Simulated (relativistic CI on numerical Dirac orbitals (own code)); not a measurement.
**Energy levels of Hs25+**

Calculated at this level of theory: Dirac-Coulomb-Breit CI, orbitals from a KLI potential per configuration, model QED (radiative potential, 1s self-energy scaled to tabulated hydrogen-like ionisation energies), unscaled Slater integrals (own radial code, finite nucleus).

Configurations in the expansion (outside the closed core [Xe] 4f14): 5d¹⁰5f³6s², 5d¹⁰5f⁴6s, 5d¹⁰5f³6s6p, 5d¹⁰5f²6s²6p, 5d¹⁰5f³6s6d, 5d¹⁰5f²6s²5g, 5d⁹5f⁴6s², 5d¹⁰5f²6s6p², 5d¹⁰5f⁴6d, 5d¹⁰5f⁴5g, 5d¹⁰5f²6s²6d, 5d¹⁰5f6s²6p6d, 5d¹⁰5f²6s²7s, 5d¹⁰5f³6s7s, 5d¹⁰5f²6s²6f, 5d¹⁰5f²6s²7p, 5d¹⁰5f²6s²8s, 5d¹⁰5f²6s²7f, 5d¹⁰5f²6s²9s, 5d¹⁰5f6s²6p², 5d¹⁰5f6s6p³, 5d¹⁰6s²6p³, 5d¹⁰5f6s6p²6d, 5d¹⁰6s²5g6p², 5d¹⁰5f6s²6d², 5d¹⁰5f6s6p6d², 5d¹⁰6s²6p6d², 5d¹⁰5f6s6d³, 5d¹⁰6s²5g6d². Double excitations out of closed p, d and f shells are left out; levels of such configurations are missing from the list, as are those of other unlisted configurations, and high levels can miss mixing partners.

The lowest level is 5d¹⁰5f³6s² ⁴I°9/2, with 66 % of that term; Hund's rules for 5d¹⁰5f³6s² give ⁴I° with J = 9/2, in agreement.

| No. | Configuration | Term | J | E (cm⁻¹) | % | Landé g | Lifetime (s) | jj configuration (%) |
| --- | --- | --- | --- | --- | --- | --- | --- | --- |
| 1 | 5d¹⁰5f³6s² | ⁴I° | 9/2 | 0.0 | 66 | 0.799 |  | 5f5/2^3 (95) |
| 2 | 5d¹⁰5f⁴6s | ⁶I | 7/2 | 21514.3 | 61 | 0.554 | 3.59e-02 | 5f5/2^4 6s (80) |
| 3 | 5d¹⁰5f³6s² | ²D° | 3/2 | 26094.9 | 39 | 0.776 |  | 5f5/2^3 (95) |
| 4 | 5d¹⁰5f⁴6s | ⁶I | 9/2 | 34204.6 | 43 | 0.904 | 1.73e-03 | 5f5/2^4 6s (73) |
| 5 | 5d¹⁰5f³6s² | ⁴I° | 11/2 | 42533.3 | 89 | 0.976 | 4.08e-04 | 5f5/2^2 5f7/2 (98) |
| 6 | 5d¹⁰5f³6s² | ⁴G° | 5/2 | 42732.5 | 48 | 0.785 | 7.49e-02 | 5f5/2^3 (91) |
| 7 | 5d¹⁰5f⁴6s | ⁴F | 3/2 | 48220.6 | 38 | 0.596 | 3.91e-04 | 5f5/2^4 6s (90) |
| 8 | 5d¹⁰5f⁴6s | ⁴F | 5/2 | 52235.8 | 22 | 1.185 |  | 5f5/2^4 6s (86) |
| 9 | 5d¹⁰5f³6s² | ²G° | 9/2 | 57786.4 | 35 | 1.003 | 3.49e-04 | 5f5/2^2 5f7/2 (94) |
| 10 | 5d¹⁰5f⁴6s | ⁶I | 11/2 | 61617.2 | 72 | 1.039 | 7.35e-04 | 5f5/2^3 5f7/2 6s (82) |
| 11 | 5d¹⁰5f³6s² | ⁴I° | 13/2 | 64726.8 | 52 | 1.031 | 3.98e-03 | 5f5/2^2 5f7/2 (83) |
| 12 | 5d¹⁰5f³6s² | ⁴F° | 5/2 | 66496.3 | 64 | 0.973 | 5.59e-04 | 5f5/2^2 5f7/2 (97) |
| 13 | 5d¹⁰5f³6s² | ⁴S° | 3/2 | 66498.4 | 41 | 1.333 | 8.79e-04 | 5f5/2^2 5f7/2 (97) |
| 14 | 5d¹⁰5f⁴6s | ⁶I | 9/2 | 67147.1 | 40 | 0.941 | 1.47e-04 | 5f5/2^3 5f7/2 6s (65) |
| 15 | 5d¹⁰5f³6s² | ²G° | 7/2 | 68516.6 | 52 | 1.003 |  | 5f5/2^2 5f7/2 (98) |
| 16 | 5d¹⁰5f⁴6s | ⁶F | 1/2 | 72030.1 | 71 | -0.438 | 4.75e-04 | 5f5/2^3 5f7/2 6s (93) |
| 17 | 5d¹⁰5f⁴6s | ⁴G | 7/2 | 75766.8 | 29 | 0.970 | 2.52e-04 | 5f5/2^3 5f7/2 6s (81) |
| 18 | 5d¹⁰5f⁴6s | ⁶I | 13/2 | 76789.9 | 53 | 1.079 | 3.79e-03 | 5f5/2^3 5f7/2 6s (69) |
| 19 | 5d¹⁰5f⁴6s | ⁶F | 3/2 | 77998.0 | 39 | 0.713 | 1.25e-04 | 5f5/2^3 5f7/2 6s (91) |
| 20 | 5d¹⁰5f³6s² | ²K° | 15/2 | 78811.9 | 44 | 1.057 | 2.86e-02 | 5f5/2^2 5f7/2 (85) |
| 21 | 5d¹⁰5f³6s² | ⁴G° | 7/2 | 79035.7 | 62 | 1.064 | 5.42e-04 | 5f5/2^2 5f7/2 (93) |
| 22 | 5d¹⁰5f⁴6s | ⁶G | 5/2 | 81166.2 | 43 | 0.895 | 1.01e-04 | 5f5/2^3 5f7/2 6s (93) |
| 23 | 5d¹⁰5f⁴6s | ⁴K | 15/2 | 84619.7 | 34 | 1.087 | 3.75e-02 | 5f5/2^3 5f7/2 6s (79) |
| 24 | 5d¹⁰5f⁴6s | ⁴I | 9/2 | 85025.6 | 43 | 1.014 | 3.26e-04 | 5f5/2^3 5f7/2 6s (96) |
| 25 | 5d¹⁰5f⁴6s | ⁶F | 7/2 | 85808.1 | 40 | 1.276 | 3.81e-04 | 5f5/2^3 5f7/2 6s (86) |
| 26 | 5d¹⁰5f⁴6s | ⁶S | 5/2 | 87762.3 | 33 | 1.544 | 6.33e-04 | 5f5/2^3 5f7/2 6s (85) |
| 27 | 5d¹⁰5f⁴6s | ⁴K | 11/2 | 88488.3 | 49 | 0.897 | 5.01e-04 | 5f5/2^3 5f7/2 6s (90) |
| 28 | 5d¹⁰5f³6s² | ⁴D° | 1/2 | 88518.7 | 58 | 0.276 | 1.64e-04 | 5f5/2^2 5f7/2 (98) |
| 29 | 5d¹⁰5f³6s² | ⁴D° | 3/2 | 88873.9 | 44 | 1.058 | 3.53e-05 | 5f5/2^2 5f7/2 (91) |
| 30 | 5d¹⁰5f³6s² | ⁴D° | 5/2 | 88918.4 | 39 | 1.126 | 1.81e-04 | 5f5/2^2 5f7/2 (94) |
| 31 | 5d¹⁰5f³6s² | ²H° | 11/2 | 89470.9 | 41 | 1.057 | 1.71e-03 | 5f5/2^2 5f7/2 (91) |
| 32 | 5d¹⁰5f⁴6s | ⁴K | 17/2 | 91522.6 | 32 | 1.117 | 6.38e-03 | 5f5/2^3 5f7/2 6s (82) |
| 33 | 5d¹⁰5f⁴6s | ⁴P | 1/2 | 91994.6 | 43 | 2.693 | 5.62e-04 | 5f5/2^4 6s (81) |
| 34 | 5d¹⁰5f⁴6s | ⁴L | 13/2 | 95203.6 | 44 | 0.924 | 9.66e-04 | 5f5/2^3 5f7/2 6s (83) |
| 35 | 5d¹⁰5f³6s² | ²H° | 9/2 | 95581.5 | 28 | 1.121 | 4.04e-04 | 5f5/2^2 5f7/2 (69) |
| 36 | 5d¹⁰5f⁴6s | ²G | 7/2 | 96879.0 | 31 | 0.963 | 5.89e-05 | 5f5/2^3 5f7/2 6s (79) |
| 37 | 5d¹⁰5f⁴6s | ⁴F | 3/2 | 98320.4 | 35 | 0.580 | 3.40e-05 | 5f5/2^3 5f7/2 6s (89) |
| 38 | 5d¹⁰5f⁴6s | ⁴M | 15/2 | 98536.1 | 39 | 0.949 | 8.78e-04 | 5f5/2^3 5f7/2 6s (91) |
| 39 | 5d¹⁰5f³6s² | ⁴I° | 13/2 | 99214.1 | 48 | 1.021 | 2.33e-04 | 5f5/2 5f7/2^2 (85) |
| 40 | 5d¹⁰5f⁴6s | ⁴G | 5/2 | 101005.4 | 39 | 0.913 | 6.07e-05 | 5f5/2^3 5f7/2 6s (88) |
| 41 | 5d¹⁰5f⁴6s | ⁴G | 11/2 | 101710.1 | 28 | 1.198 | 6.75e-05 | 5f5/2^3 5f7/2 6s (71) |
| 42 | 5d¹⁰5f⁴6s | ²F | 5/2 | 103397.3 | 28 | 0.996 | 8.79e-06 | 5f5/2^3 5f7/2 6s (77) |
| 43 | 5d¹⁰5f⁴6s | ⁴F | 3/2 | 106256.8 | 20 | 1.208 | 1.34e-04 | 5f5/2^3 5f7/2 6s (89) |
| 44 | 5d¹⁰5f⁴6s | ⁶F | 9/2 | 107890.7 | 37 | 1.299 | 8.18e-05 | 5f5/2^3 5f7/2 6s (56) |
| 45 | 5d¹⁰5f⁴6s | ⁴I | 9/2 | 109964.9 | 32 | 0.964 | 1.24e-04 | 5f5/2^3 5f7/2 6s (89) |
| 46 | 5d¹⁰5f³6s² | ²H° | 9/2 | 111596.9 | 39 | 1.073 | 9.59e-05 | 5f5/2 5f7/2^2 (92) |
| 47 | 5d¹⁰5f³6s² | ⁴F° | 7/2 | 114403.6 | 46 | 1.065 | 1.16e-04 | 5f5/2 5f7/2^2 (96) |
| 48 | 5d¹⁰5f³6s² | ⁴I° | 15/2 | 114784.2 | 51 | 1.071 | 2.32e-04 | 5f5/2 5f7/2^2 (70) |
| 49 | 5d¹⁰5f⁴6s | ²K | 13/2 | 116151.4 | 30 | 1.042 | 1.02e-04 | 5f5/2^2 5f7/2^2 6s (57) |
| 50 | 5d¹⁰5f³6s² | ²H° | 11/2 | 116628.7 | 71 | 1.076 | 1.11e-04 | 5f5/2 5f7/2^2 (87) |
| 51 | 5d¹⁰5f⁴6s | ⁶D | 3/2 | 118556.1 | 64 | 1.764 | 1.10e-04 | 5f5/2^3 5f7/2 6s (85) |
| 52 | 5d¹⁰5f³6s² | ⁴S° | 3/2 | 118710.9 | 34 | 1.258 | 8.18e-05 | 5f5/2 5f7/2^2 (94) |
| 53 | 5d¹⁰5f⁴6s | ⁶I | 15/2 | 120117.7 | 44 | 1.092 | 1.95e-04 | 5f5/2^2 5f7/2^2 6s (59) |
| 54 | 5d¹⁰5f⁴6s | ⁴I | 11/2 | 120501.8 | 36 | 0.985 | 6.97e-05 | 5f5/2^2 5f7/2^2 6s (75) |
| 55 | 5d¹⁰5f⁴6s | ²G | 7/2 | 123545.0 | 24 | 1.004 | 1.63e-05 | 5f5/2^3 5f7/2 6s (85) |
| 56 | 5d¹⁰5f⁴6s | ⁴F | 9/2 | 124347.6 | 22 | 1.226 | 1.90e-05 | 5f5/2^3 5f7/2 6s (66) |
| 57 | 5d¹⁰5f⁴6s | ⁶I | 17/2 | 124807.0 | 39 | 1.120 | 1.95e-04 | 5f5/2^2 5f7/2^2 6s (70) |
| 58 | 5d¹⁰5f⁴6s | ⁶G | 11/2 | 125842.5 | 36 | 1.271 | 3.80e-05 | 5f5/2^2 5f7/2^2 6s (51) |
| 59 | 5d¹⁰5f⁴6s | ⁶D | 7/2 | 126517.3 | 28 | 1.274 | 1.53e-05 | 5f5/2^3 5f7/2 6s (50) |
| 60 | 5d¹⁰5f³6s² | ²D° | 5/2 | 126935.9 | 71 | 1.181 | 5.25e-05 | 5f5/2 5f7/2^2 (96) |
| 61 | 5d¹⁰5f⁴6s | ⁶D | 5/2 | 126983.8 | 43 | 1.473 | 1.45e-05 | 5f5/2^2 5f7/2^2 6s (55) |
| 62 | 5d¹⁰5f⁴6s | ⁴H | 9/2 | 129388.4 | 28 | 1.123 | 4.65e-05 | 5f5/2^2 5f7/2^2 6s (83) |
| 63 | 5d¹⁰5f³6s² | ⁴D° | 7/2 | 130364.6 | 74 | 1.327 | 5.83e-05 | 5f5/2^2 5f7/2 (50) |
| 64 | 5d¹⁰5f⁴6s | ⁶G | 13/2 | 130406.4 | 36 | 1.215 | 1.60e-05 | 5f5/2^3 5f7/2 6s (51) |
| 65 | 5d¹⁰5f³6s² | ²H° | 9/2 | 130608.0 | 50 | 1.056 | 1.87e-04 | 5f5/2 5f7/2^2 (84) |
| 66 | 5d¹⁰5f⁴6s | ²G | 7/2 | 131470.4 | 22 | 1.049 | 1.74e-05 | 5f5/2^2 5f7/2^2 6s (80) |
| 67 | 5d¹⁰5f⁴6s | ⁶F | 3/2 | 132235.5 | 28 | 1.062 | 4.18e-05 | 5f5/2^2 5f7/2^2 6s (83) |
| 68 | 5d¹⁰5f⁴6s | ²D | 5/2 | 132356.2 | 30 | 1.067 | 1.91e-05 | 5f5/2^2 5f7/2^2 6s (78) |
| 69 | 5d¹⁰5f³6s² | ²P° | 1/2 | 133489.7 | 58 | 0.382 | 1.57e-05 | 5f5/2 5f7/2^2 (98) |
| 70 | 5d¹⁰5f³6s² | ⁴G° | 11/2 | 134007.4 | 44 | 1.113 | 2.10e-04 | 5f5/2 5f7/2^2 (93) |

Energies count from the lowest computed level; ° marks odd parity; lifetimes are radiative, by E1, M1, E2, M2, E3 decay to levels of this space only; some are left blank where a channel outside the calculation adds to the decay or the decay crosses a small, uncertain gap. Filled j subshells are mostly left out of the jj labels.

The mean weight of the leading LS term, summed over parents, in these 70 levels is 43 %, and that of the leading jj configuration (from the same eigenvectors) 82 %, so jj coupling describes them better and the LS labels are nominal.

At this charge transitions that keep the count of f electrons are usually good to a few per cent. Terms inside the open d or f shell come out 10 to 20 % too wide with unscaled integrals. Levels that differ in their count of f electrons can be misplaced by several ten thousand cm⁻¹, since the correlation energy of f electrons is missing or only estimated; rates across such gaps can be off by orders of magnitude.

LS names give the leading component of a level, which can be under half, so a name can repeat, a term be missing and a line seem to break the LS rules.

The calculation behind this took 11 s of wall time on one thread of Arm Neoverse V2. The host was shared with other jobs.
